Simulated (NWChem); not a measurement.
```json
[
 {"": "A", "SMILES": "[GeH3][SeH]", "formula": "GeH4Se", "geometry optimised at": "PBE0/def2-SVP"},
 {"": "B", "SMILES": "NB(Cl)Cl", "formula": "BNH2Cl2", "geometry optimised at": "PBE0/def2-SVP"},
 {"": "C", "SMILES": "B([SiH3])(F)F", "formula": "BSiH3F2", "geometry optimised at": "PBE0/def2-SVP"},
 {"": "D", "SMILES": "[MgH][GeH3]", "formula": "MgGeH4", "geometry optimised at": "PBE0/def2-SVP"}
]
```

Question: Rank by vertical ionisation energy (ΔSCF), lowest first, as NWChem gives it at PBE0/def2-SVP. Flexible species stand in one conformer each, which need not be the lowest.

Answer: D (8.86 eV), A (9.17 eV), B (10.67 eV), C (11.51 eV)
